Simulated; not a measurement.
The radium ion Ra55+, 33 electrons, occupied as [Ar] 3d10 4s2 4p3 (the NIST ground configuration). All-electron calculation, Dirac Kohn-Sham, BLYP, spin-unpolarised, spherical densities, finite nucleus; open shells fill j = l - 1/2 first; Fermi nuclear charge, rms radius 5.7211 fm. Program: a radial shooting solver on a logarithmic mesh with Libxc functionals.

Normalised radial functions P(r) = r R(r) (large component), r in bohr:

r	4p1/2
0.001308	0.0611
0.001663	0.0775
0.002114	0.0990
0.002666	0.1263
0.003389	0.1634
0.004309	0.2123
0.005477	0.2762
0.006908	0.3553
0.008781	0.4573
0.01116	0.5794
0.01419	0.7149
0.0179	0.8427
0.02275	0.9394
0.02892	0.9488
0.03677	0.8047
0.04637	0.4648
0.05895	-0.0981
0.07494	-0.7651
0.09526	-1.2713
0.1201	-1.2762
0.1527	-0.5634
0.1942	0.6897
0.2468	1.8229
0.3113	2.1445
0.3957	1.5896
0.503	0.7428
0.6395	0.2062
0.8064	0.0335
1.025	0.0023

4p1/2: eigenvalue -3586.0 eV, 2 radial nodes at r = 0.0568, 0.171 bohr, <r> = 0.303 bohr, 90 % of the charge inside 0.433 bohr.

The calculation behind this took 0.09 s on one thread (processor not recorded).
